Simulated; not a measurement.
Charge is removed step by step from the 1s1/2 level of the tellurium ion Te+, starting from [Kr] 4d10 5s2 5p3. All-electron calculation, Dirac Kohn-Sham, PBE, spin-unpolarised, spherical densities, point nucleus; open shells fill j = l - 1/2 first. Program: a radial shooting solver on a logarithmic mesh with Libxc functionals. At the starting occupation the eigenvalue is -31616 eV. Estimate the energy to remove one whole electron from this level, the eigenvalue at the end, and how far E(n) bends from a straight line.

Answer. Delta-SCF 31969 eV; final eigenvalue -32320 eV; the deviation from the straight line is -88.102 eV at 0.5 electron removed, the largest on the grid computed. Slater's transition state (half an electron removed) gives 31970 eV. Integrating minus the eigenvalue over the occupation (Janak's theorem) gives 31969 eV. The mean slope of the eigenvalue, de/dn, is 704 eV per electron.

Timing: 11 timed runs behind this needed 0.11 to 0.13 s of wall time each (median 0.11 s), on one thread (processor not recorded).
